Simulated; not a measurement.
System: AlNH4, charge 0, singlet.
wB97X-D3(BJ)/def2-SVP geometry:
```
Al
N 1 1.8220
H 2 1.0398 1 129.33
H 1 1.5846 2 132.57 3 0.00
H 1 1.6493 4 125.59 2 -104.69
H 1 1.6493 4 125.59 5 -150.62
```

Hartree-Fock and CCSD(T) correlation energies in hartree. Open shells are spin-unrestricted; no spin-orbit coupling. Cores are frozen in correlated methods. No relativity. The T1 diagnostic of H4AlN (saddle point or complex, singlet) reaches 0.061 in the sets run. The restricted determinant of H4AlN (saddle point or complex, singlet) is unstable towards broken spin symmetry in at least one set run.

| basis | X | E(HF) | E(corr, CCSD(T)) |
|---|---|---|---|
| cc-pV(T+d)Z | 3 | -298.54325 | -0.35939 |
| cc-pV(Q+d)Z | 4 | -298.55024 | -0.37771 |
| cc-pV(5+d)Z | 5 | -298.55175 | withheld |

Problem. Fit E(corr) = E∞ + A/X³ to X = 3 and 4, predict X = 5, and compare with the run.

Solution. A = (-0.35939 - (-0.37771))/(1/27 - 1/64) = 0.8556; E∞ = -0.37771 - A/64 = -0.39108; at X = 5, E∞ + A/125 = -0.38423. The run gave -0.38375, 0.48 mEh above the prediction. The same form on X = 4 and 5 gives E∞ = -0.39009, 0.99 mEh above the first estimate.
